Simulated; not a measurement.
Results of a calculation; reference values are marked as such.
Problem. Code: a radial shooting solver on a logarithmic mesh with Libxc functionals. Model: non-relativistic Kohn-Sham, LDA (Slater exchange, Perdew-Wang correlation), spin-polarised, spherical densities, point nucleus; open shells are filled with parallel spins first (spin-orbit coupling, left out, can overturn this in heavy ions). Response by self-consistent Sternheimer equations with the Hartree and adiabatic LDA kernel. For heavy and open-shell atoms this level of theory can miss by tens of per cent. Rank At6+, At+, At4+, At3+, At2+, At5+, At (NIST ground configurations) by static dipole polarisability, largest first.

Solution. At 41.66, At+ 25.90, At2+ 17.97, At3+ 13.48, At4+ 10.49, At5+ 8.420, At6+ 5.540 bohr^3.

Time and hardware: 7 timed runs behind this needed 3.1 to 9.2 s of wall time each (median 3.4 s), on one thread (processor not recorded).
